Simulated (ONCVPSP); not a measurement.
## Building the ONCV potential for tungsten (W) (PBEsol, scalar-relativistic).

ONCVPSP 4.0.1 was run on this input:

```
# ATOM AND REFERENCE CONFIGURATION
# atsym  z   nc   nv     iexc    psfile
  W 74.00   10    3  -116133      upf
#
#   n    l    f
    1    0    2.00
    2    0    2.00
    2    1    6.00
    3    0    2.00
    3    1    6.00
    3    2   10.00
    4    0    2.00
    4    1    6.00
    4    2   10.00
    4    3   14.00
    5    0    2.00
    5    1    6.00
    5    2    4.00
#
# PSEUDOPOTENTIAL AND OPTIMIZATION
# lmax
    3
#
#   l,   rc,      ep,       ncon, nbas, qcut
    0    1.80    0.00    3    8    7.20
    1    1.50    0.00    4    8   11.10
    2    2.55    0.00    4    8    5.80
    3    2.00    0.13    4    7    5.70
#
# LOCAL POTENTIAL
# lloc, lpopt,  rc(5),   dvloc0
    4    5    1.20    0.00
#
# VANDERBILT-KLEINMAN-BYLANDER PROJECTORs
# l, nproj, debl
    0    3    2.90
    1    2    0.70
    2    2    1.70
    3    2    1.80
#
# MODEL CORE CHARGE
# icmod, fcfact, rcfact
    3    5.75    1.75
#
# LOG DERIVATIVE ANALYSIS
# epsh1, epsh2, depsh
   -5.00    5.00    0.04
#
# OUTPUT GRID
# rlmax, drl
    6.00    0.01
#
# TEST CONFIGURATIONS
# ncnf
    4
# nvcnf
#   n    l    f
    4
    5    0    2.00
    5    1    6.00
    5    2    4.00
    6    0    2.00
#
    4
    5    0    2.00
    5    1    6.00
    5    2    4.00
    6    0    1.00
#
    3
    5    0    2.00
    5    1    6.00
    5    2    3.00
#
    5
    5    0    2.00
    5    1    6.00
    5    2    4.00
    6    0    1.00
    6    1    1.00
#
```

Command:

```bash
oncvpsp.x < W.dat > W.out
```

Output (shortened: citation, most of the input echo, consistency checks and plot data are left out):

```
ONCVPSP  (Optimized Norm-Conservinng Vanderbilt PSeudopotential)
scalar-relativistic version 4.0.1

#   n    l    f        energy (Ha)
    1    0    2.00    -2.5536665E+03
    2    0    2.00    -4.4125503E+02
    2    1    6.00    -3.8598765E+02
    3    0    2.00    -1.0207105E+02
    3    1    6.00    -8.5707839E+01
    3    2   10.00    -6.6887588E+01
    4    0    2.00    -2.1514783E+01
    4    1    6.00    -1.6147387E+01
    4    2   10.00    -9.3476673E+00
    4    3   14.00    -1.8127345E+00
    5    0    2.00    -3.4982252E+00
    5    1    6.00    -2.1800958E+00
    5    2    4.00    -7.3153378E-01

Reference configufation results
  iterations    29
  all-electron total energy (Ha)   -1.61368620D+04

Begin loop to  construct optimized pseudo wave functions
and semi-local pseudopoentials for all angular momenta

WARNING wellstate: moderately localized bound state found for n= 6 l=  0
WARNING scattering state with energy  0.05000000
WARNING will be used for the first projector

   Wellstate for l =  0  n =  7
     eigenvalue =   0.0500
     asymptotic potential =   0.5500
     half-point radius =  4.4487

   Wellstate for l =  0  n =  8
     eigenvalue =   2.9500
     asymptotic potential =   3.4500
     half-point radius =  3.1062

Calculating optimized projector #   1

 for l=   0

    Fraction of norm inside rc  0.966166
    Optimizing pswf for qcut=   7.21 a_B^-1,  ecut=  25.99 Ha
    Residual kinetic energy error=  5.64D-07 Ha

    Energy error per electron        Cutoff
         Ha          eV             Ha
         0.01000     0.27211       12.32
         0.00100     0.02721       16.87
         0.00010     0.00272       20.19
         0.00001     0.00027       22.77

Calculating optimized projector #   2

 for l=   0

    Fraction of norm inside rc  0.067596
    Optimizing pswf for qcut=   7.21 a_B^-1,  ecut=  25.99 Ha
    Residual kinetic energy error=  8.98D-07 Ha

    Energy error per electron        Cutoff
         Ha          eV             Ha
         0.01000     0.27211        9.56
         0.00100     0.02721       16.05
         0.00010     0.00272       20.04
         0.00001     0.00027       23.05

Calculating optimized projector #   3

 for l=   0

    Fraction of norm inside rc  0.074411
    Optimizing pswf for qcut=   7.21 a_B^-1,  ecut=  25.99 Ha
    Residual kinetic energy error=  1.68D-05 Ha

    Energy error per electron        Cutoff
         Ha          eV             Ha
         0.01000     0.27211       13.88
         0.00100     0.02721       19.28
         0.00010     0.00272       23.36
         0.00001     0.00027       27.94

WARNING wellstate: negative energy specified for n= 6 l=  1
WARNING scattering state with energy  0.25000000
WARNING will be used for the first projector

   Wellstate for l =  1  n =  7
     eigenvalue =   0.2500
     asymptotic potential =   0.7500
     half-point radius =  4.8123

Calculating optimized projector #   1

 for l=   1

    Fraction of norm inside rc  0.752139
    Optimizing pswf for qcut=  11.11 a_B^-1,  ecut=  61.68 Ha
    Residual kinetic energy error=  2.27D-08 Ha

    Energy error per electron        Cutoff
         Ha          eV             Ha
         0.01000     0.27211       26.28
         0.00100     0.02721       34.87
         0.00010     0.00272       41.65
         0.00001     0.00027       47.56

Calculating optimized projector #   2

 for l=   1

    Fraction of norm inside rc  0.037153
    Optimizing pswf for qcut=  11.11 a_B^-1,  ecut=  61.68 Ha
    Residual kinetic energy error=  2.20D-09 Ha

    Energy error per electron        Cutoff
         Ha          eV             Ha
         0.01000     0.27211       17.75
         0.00100     0.02721       29.50
         0.00010     0.00272       37.92
         0.00001     0.00027       44.86

   Wellstate for l =  2  n =  7
     eigenvalue =   0.9685
     asymptotic potential =   1.4685
     half-point radius =  4.4283

Calculating optimized projector #   1

 for l=   2

    Fraction of norm inside rc  0.830617
    Optimizing pswf for qcut=   5.80 a_B^-1,  ecut=  16.82 Ha
    Residual kinetic energy error=  1.72D-06 Ha

    Energy error per electron        Cutoff
         Ha          eV             Ha
         0.01000     0.27211        9.41
         0.00100     0.02721       11.97
         0.00010     0.00272       13.91
         0.00001     0.00027       15.83

Calculating optimized projector #   2

 for l=   2

    Fraction of norm inside rc  0.170046
    Optimizing pswf for qcut=   5.80 a_B^-1,  ecut=  16.82 Ha
    Residual kinetic energy error=  9.46D-06 Ha

    Energy error per electron        Cutoff
         Ha          eV             Ha
         0.01000     0.27211        9.94
         0.00100     0.02721       12.74
         0.00010     0.00272       14.86
         0.00001     0.00027       17.26

   Wellstate for l =  3  n =  5
     eigenvalue =   0.1300
     asymptotic potential =   0.6300
     half-point radius =  3.9547

   Wellstate for l =  3  n =  7
     eigenvalue =   1.9300
     asymptotic potential =   2.4300
     half-point radius =  4.3210

Calculating optimized projector #   1

 for l=   3

    Fraction of norm inside rc  0.102840
    Optimizing pswf for qcut=   5.70 a_B^-1,  ecut=  16.22 Ha
    Residual kinetic energy error=  2.60D-04 Ha

    Energy error per electron        Cutoff
         Ha          eV             Ha
         0.01000     0.27211        7.38
         0.00100     0.02721       13.15
         0.00010     0.00272       26.81
         0.00001     0.00027       48.75

Calculating optimized projector #   2

 for l=   3

    Fraction of norm inside rc  0.144951
    Optimizing pswf for qcut=   5.70 a_B^-1,  ecut=  16.22 Ha
    Residual kinetic energy error=  2.02D-02 Ha

    Energy error per electron        Cutoff
         Ha          eV             Ha
         0.01000     0.27211       19.67
         0.00100     0.02721       59.30
         0.00010     0.00272       68.77
         0.00001     0.00027       88.70

Construct Vanderbilt / Kleinmman-Bylander projectors

B matrix Hermiticity error, ll=   0
   1   2   -4.1741E-04
   1   3    7.7886E-04
   2   3    1.3151E-04

  Orthonormal projector coefficients  1.5338E+01  3.6963E+00  4.3899E-01

B matrix Hermiticity error, ll=   1
   1   2   -2.5858E-04

  Orthonormal projector coefficients  1.2035E+01  1.2300E+00

B matrix Hermiticity error, ll=   2
   1   2   -1.2974E-04

  Orthonormal projector coefficients  4.1700E+00 -1.1409E+00

B matrix Hermiticity error, ll=   3
   1   2   -7.4366E-05

  Orthonormal projector coefficients  1.9834E+01  1.1923E+00

Model core correction analysis
  based on d2Exc/dn_idn_j

d2excae - all-electron derivatives

   -2.753332D-02   -2.406712D-02   -1.188697D-02
   -2.406714D-02   -2.416612D-02   -1.598804D-02
   -1.188690D-02   -1.598774D-02   -2.222425D-02

d2excps - pseudofunction derivatives with no core correction

   -5.343370D-02   -3.349129D-02   -1.406024D-02
   -3.349189D-02   -3.263497D-02   -1.859406D-02
   -1.406042D-02   -1.859386D-02   -2.394134D-02

rms 2nd derivative error    1.025330E-02

rmatch, rhocmatch    0.9470   10.1065

Teter function model core charge with specified parameters

d2excps - pseudofunction derivatives with core correction

   -1.999941D-02   -1.616966D-02   -7.931617D-03
   -1.616966D-02   -1.715559D-02   -1.168578D-02
   -7.931516D-03   -1.168559D-02   -1.875043D-02

rms 2nd derivative error    5.878613E-03

Pseudoatom total energy  -68.083941

Diagnostic tests using Vanderbilt-Kleinman-Bylander pseudopotentials
  1 or more projectors used as specified by nproj input data

   l    rcore       rmatch      e in        delta e   norm test  slope test

   0   1.8068413   1.8617009  -3.4982252   0.0000075   1.0002402   1.0002276
   0   1.8068413   1.8617009   0.0500000   0.0000563   1.0002509   1.0002509
   0   1.8068413   1.8617009   2.9500000   0.0000397   1.0004118   1.0004118

   1   1.5010066   1.5465804  -2.1800958  -0.0000093   1.0001568   1.0001786
   1   1.5010066   1.5465804   0.2500000   0.0000216   1.0004486   1.0004486

   2   2.5562474   2.6338606  -0.7315338  -0.0000016   1.0000645   1.0000700
   2   2.5562474   2.6338606   0.9684662   0.0000162   1.0001051   1.0001051

   3   2.0002565   2.0609886   0.1300000   0.0000188   1.0001183   1.0001183
   3   2.0002565   2.0609886   1.9300000   0.0000116   1.0002161   1.0002161

 Testing for bound ghosts
   n   l    E NL Schr. Eq   E Basis Diag.   E Cutoff

   1   0       -3.498218       -3.498222    107.61

   2   1       -2.180105       -2.180043    134.47

   3   2       -0.731535       -0.731507     52.84

   4   3       -0.156853       -0.015733     73.21

 Testing for highly-localized positive-energy ghosts
       l    <radius>/rc     E Basis Diag.   E Cutoff

       0        0.340574        8.614154    107.61  WARNING - GHOST(+)

       3        0.484435       63.263533     73.21  WARNING - GHOST(+)

Test configuration 0

   n   l     f        eae           eps        diff
   1   0  2.0000-2553.66649533
   2   0  2.0000 -441.25502651
   2   1  6.0000 -385.98764635
   3   0  2.0000 -102.07105197
   3   1  6.0000  -85.70783942
   3   2 10.0000  -66.88758844
   4   0  2.0000  -21.51478328
   4   1  6.0000  -16.14738693
   4   2 10.0000   -9.34766730
   4   3 14.0000   -1.81273455
   5   0  2.0000   -3.49822522   -3.49821769    7.53D-06
   5   1  6.0000   -2.18009576   -2.18010508   -9.32D-06
   5   2  4.0000   -0.73153378   -0.73153542   -1.65D-06

    Total energies and differences
      AE_ref= -1.61368620D+04  AE_tst= -1.61368620D+04  dif=  0.00D+00
      PS_ref= -6.80839408D+01  PS_tst= -6.80839408D+01  dif=  4.26D-14
      PSP excitation error= -4.26D-14

Test configuration 1

   n   l     f        eae           eps        diff
   1   0  2.0000-2553.07035594
   2   0  2.0000 -440.66351666
   2   1  6.0000 -385.39597653
   3   0  2.0000 -101.47934596
   3   1  6.0000  -85.11612531
   3   2 10.0000  -66.29615277
   4   0  2.0000  -20.92291347
   4   1  6.0000  -15.55559620
   4   2 10.0000   -8.75614341
   4   3 14.0000   -1.22148396
   5   0  2.0000   -2.90716324   -2.90285494    4.31D-03
   5   1  6.0000   -1.58836548   -1.58806944    2.96D-04
   5   2  4.0000   -0.16581476   -0.16609637   -2.82D-04
   6   0  2.0000   -0.21116774   -0.21051461    6.53D-04

    Total energies and differences
      AE_ref= -1.61368620D+04  AE_tst= -1.61377668D+04  dif= -9.05D-01
      PS_ref= -6.80839408D+01  PS_tst= -6.89878587D+01  dif= -9.04D-01
      PSP excitation error= -8.89D-04

Test configuration 2

   n   l     f        eae           eps        diff
   1   0  2.0000-2553.34794314
   2   0  2.0000 -440.93914128
   2   1  6.0000 -385.67166444
   3   0  2.0000 -101.75520246
   3   1  6.0000  -85.39198435
   3   2 10.0000  -66.57187193
   4   0  2.0000  -21.19886373
   4   1  6.0000  -15.83150839
   4   2 10.0000   -9.03193799
   4   3 14.0000   -1.49722056
   5   0  2.0000   -3.18310347   -3.18023798    2.87D-03
   5   1  6.0000   -1.86511545   -1.86462379    4.92D-04
   5   2  4.0000   -0.43272265   -0.43259472    1.28D-04
   6   0  1.0000   -0.44926419   -0.44854564    7.19D-04

    Total energies and differences
      AE_ref= -1.61368620D+04  AE_tst= -1.61374388D+04  dif= -5.77D-01
      PS_ref= -6.80839408D+01  PS_tst= -6.86604645D+01  dif= -5.77D-01
      PSP excitation error= -2.92D-04

Test configuration 3

   n   l     f        eae           eps        diff
   1   0  2.0000-2554.14547189
   2   0  2.0000 -441.73581514
   2   1  6.0000 -386.46845971
   3   0  2.0000 -102.54892266
   3   1  6.0000  -86.18572487
   3   2 10.0000  -67.36599867
   4   0  2.0000  -21.99217960
   4   1  6.0000  -16.62490486
   4   2 10.0000   -9.82536995
   4   3 14.0000   -2.28938282
   5   0  2.0000   -3.96917981   -3.97208152   -2.90D-03
   5   1  6.0000   -2.64079112   -2.64410370   -3.31D-03
   5   2  3.0000   -1.14391087   -1.14667067   -2.76D-03

    Total energies and differences
      AE_ref= -1.61368620D+04  AE_tst= -1.61359284D+04  dif=  9.34D-01
      PS_ref= -6.80839408D+01  PS_tst= -6.71490423D+01  dif=  9.35D-01
      PSP excitation error= -1.31D-03

Test configuration 4

   n   l     f        eae           eps        diff
   1   0  2.0000-2553.13002634
   2   0  2.0000 -440.72223811
   2   1  6.0000 -385.45468337
   3   0  2.0000 -101.53832944
   3   1  6.0000  -85.17510312
   3   2 10.0000  -66.35505602
   4   0  2.0000  -20.98201948
   4   1  6.0000  -15.61467738
   4   2 10.0000   -8.81515537
   4   3 14.0000   -1.28046812
   5   0  2.0000   -2.96634779   -2.96346793    2.88D-03
   5   1  6.0000   -1.64762284   -1.64736555    2.57D-04
   5   2  4.0000   -0.21787809   -0.21802588   -1.48D-04
   6   0  1.0000   -0.24966778   -0.24909219    5.76D-04
   6   1  1.0000   -0.07781487   -0.07776431    5.06D-05

    Total energies and differences
      AE_ref= -1.61368620D+04  AE_tst= -1.61375997D+04  dif= -7.38D-01
      PS_ref= -6.80839408D+01  PS_tst= -6.88213748D+01  dif= -7.37D-01
      PSP excitation error= -3.26D-04
```

The run took about 7 s on one core of a shared server CPU.
